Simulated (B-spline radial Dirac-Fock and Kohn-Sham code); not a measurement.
Magnetic form factor of the 4f shell of Fm⁴³⁺

System: Fm⁴³⁺, configuration 1s2 2s2 2p6 3s2 3p6 3d10 4s2 4p6 4d10 4f11.

The computed values come from a radial finite-basis atomic code: relativistic Hartree-Fock (Dirac-Fock) wave functions, averaged over the configuration. ⟨j_K⟩ is the integral of the 4f radial density with the spherical Bessel function j_K(4πsr), s = sin θ/λ.

Hund's rules give S = 3/2, L = 6, J = 15/2 for 4f11, so g = 1.200, and the dipole approximation is F = ⟨j0⟩ + C₂⟨j2⟩ with C₂ = (2 − g)/g = 0.667.

```csv
s (Å⁻¹),⟨j0⟩,⟨j2⟩,⟨j4⟩,⟨j6⟩,F (dipole)
0,1.0000,0.0000,0.0000,0.0000,1.0000
0.05,0.9983,0.0007,0.0000,0.0000,0.9988
0.06,0.9976,0.0010,0.0000,0.0000,0.9982
0.07,0.9967,0.0013,0.0000,0.0000,0.9976
0.09,0.9945,0.0022,0.0000,0.0000,0.9960
0.11,0.9918,0.0033,0.0000,0.0000,0.9940
0.13,0.9886,0.0045,0.0000,0.0000,0.9917
0.15,0.9849,0.0060,0.0000,0.0000,0.9889
0.19,0.9759,0.0096,0.0000,0.0000,0.9823
0.22,0.9678,0.0128,0.0001,0.0000,0.9763
0.27,0.9518,0.0191,0.0001,0.0000,0.9645
0.33,0.9289,0.0280,0.0003,0.0000,0.9476
0.39,0.9021,0.0383,0.0006,0.0000,0.9276
0.48,0.8553,0.0560,0.0014,0.0000,0.8926
0.57,0.8020,0.0756,0.0026,0.0001,0.8524
0.69,0.7231,0.1035,0.0052,0.0002,0.7921
0.84,0.6172,0.1383,0.0104,0.0005,0.7094
1.01,0.4953,0.1740,0.0190,0.0013,0.6112
1.22,0.3534,0.2074,0.0335,0.0033,0.4916
1.47,0.2106,0.2277,0.0545,0.0079,0.3624
```

Radial moments of the shell: ⟨r²⟩ = 0.09180, ⟨r⁴⟩ = 0.01362, ⟨r⁶⟩ = 0.002993 in powers of bohr.
